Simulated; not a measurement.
U2+, configuration [Rn] 5f4. Calculated with a radial shooting solver on a logarithmic mesh with Libxc functionals: Dirac Kohn-Sham, PBE, spin-unpolarised, spherical densities, point nucleus; open shells fill j = l - 1/2 first. Some entries of the table are withheld. Estimate them.

| orbital | occ. | eigenvalue (eV) | <1/r> (bohr^-1) |
|---|---|---|---|
| 1s1/2 | 2 | -115843.9 | 123.1 |
| 2s1/2 | 2 | -21640.42 | 31.09 |
| 2p1/2 | 2 | -20861.33 | 30.97 |
| 2p3/2 | 4 | -17031.41 | 22.79 |
| 3s1/2 | 2 | -5468.095 | 11.30 |
| 3p1/2 | 2 | -5115.339 | 11.19 |
| 3p3/2 | 4 | -4232.835 | 9.030 |
| 3d3/2 | 4 | (1) | 8.933 |
| 3d5/2 | 6 | (2) | 8.498 |
| 4s1/2 | 2 | -1399.176 | 4.841 |
| 4p1/2 | 2 | -1240.487 | 4.725 |
| 4p3/2 | 4 | -1010.447 | 3.983 |
| 4d3/2 | 4 | (3) | 3.802 |
| 4d5/2 | 6 | (4) | 3.649 |
| 4f5/2 | 6 | -385.1538 | (5) |
| 4f7/2 | 8 | -374.1433 | (6) |
| 5s1/2 | 2 | -316.9443 | 2.144 |
| 5p1/2 | 2 | -255.5188 | 2.030 |
| 5p3/2 | 4 | -201.2765 | 1.754 |
| 5d3/2 | 4 | -111.7652 | 1.529 |
| 5d5/2 | 6 | -103.7699 | 1.471 |
| 6s1/2 | 2 | -57.6204 | (7) |
| 6p1/2 | 2 | -40.2748 | (8) |
| 6p3/2 | 4 | -31.7756 | (9) |
| 5f5/2 | 4 | -13.4370 | 0.8879 |
| 5f7/2 | 0 | -12.6748 | 0.8598 |

Answer. 
(1) 3d3/2 eigenvalue (eV): -3676.843
(2) 3d5/2 eigenvalue (eV): -3497.914
(3) 4d3/2 eigenvalue (eV): -758.4891
(4) 4d5/2 eigenvalue (eV): -716.2112
(5) 4f5/2 <1/r> (bohr^-1): 3.382
(6) 4f7/2 <1/r> (bohr^-1): 3.324
(7) 6s1/2 <1/r> (bohr^-1): 0.8926
(8) 6p1/2 <1/r> (bohr^-1): 0.7855
(9) 6p3/2 <1/r> (bohr^-1): 0.6723

Timing: the run behind this needed 0.24 s (wall time) on one thread (processor not recorded).
